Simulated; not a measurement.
Values are calculated unless marked as measured or tabulated.
Yb4+, configuration [Xe] 4f10 5d2 (not the ground configuration).

Level of theory: scalar-relativistic Kohn-Sham, LDA (Slater exchange, Perdew-Wang correlation), spin-polarised, spherical densities, finite nucleus; open shells are filled with parallel spins first (spin-orbit coupling, left out, can overturn this in heavy ions); Fermi nuclear charge, rms radius 5.3108 fm (a radial shooting solver on a logarithmic mesh with Libxc functionals).

Energy parts (hartree):
part                       energy
total                 -14044.4334
kinetic                15298.6642
electron-nucleus      -34400.5678
Hartree                 5338.6358
exchange-correlation    -281.1656

Orbitals (lengths in bohr, moments of r in powers of bohr):
orbital  occ.  eigenvalue (hartree)      <r>
1s down     1             -2250.789  0.01968
1s up       1             -2250.789  0.01968
2s up       1             -383.7532  0.08341
2s down     1             -383.7448  0.08340
2p up       3             -338.7441  0.07418
2p down     3             -338.7375  0.07418
3s up       1             -88.83481   0.2171
3s down     1             -88.75020   0.2170
3p up       3             -75.26288   0.2165
3p down     3             -75.17842   0.2164
3d up       5             -58.66681   0.1963
3d down     5             -58.59939   0.1962
4s up       1             -19.79459   0.4856
4s down     1             -19.63506   0.4858
4p up       3             -15.30365   0.5143
4p down     3             -15.14811   0.5147
4d up       5              -9.38333   0.5506
4d down     5              -9.23174   0.5514
5s up       1              -4.19368    1.127
5s down     1              -4.09608    1.130
5p up       3              -3.02410    1.288
5p down     3              -2.93368    1.293
4f up       7              -2.82477   0.6477
4f down     3              -2.67768   0.6531
5d up       2              -1.61805    1.707
5d down     0              -1.54115    1.729
6s up       0              -1.37092    2.522
6s down     0              -1.31771    2.568
6p up       0              -1.06754    2.930
6p down     0              -1.02720    3.001
6d up       0              -0.68785    3.908
6d down     0              -0.66766    4.022
5f up       0              -0.65523    3.216
5f down     0              -0.62093    3.402

The highest occupied level is 5d up at -44.029 eV. The density falls to 0.001 e/bohr^3 at r = 3.20 bohr. The spin density at the nucleus is -7.40 e/bohr^3 (1s -0.11, 2s -2.38, 3s -15.97, 4s 5.46, 5s 5.60). Spin moment in Bohr magnetons: 6. Summed over all electrons, <r^2> = 32.78 bohr^2, which gives a Langevin (diamagnetic) susceptibility term of -26 x 10^-6 cm^3/mol.

The run behind this took 0.26 s on one thread (processor not recorded).
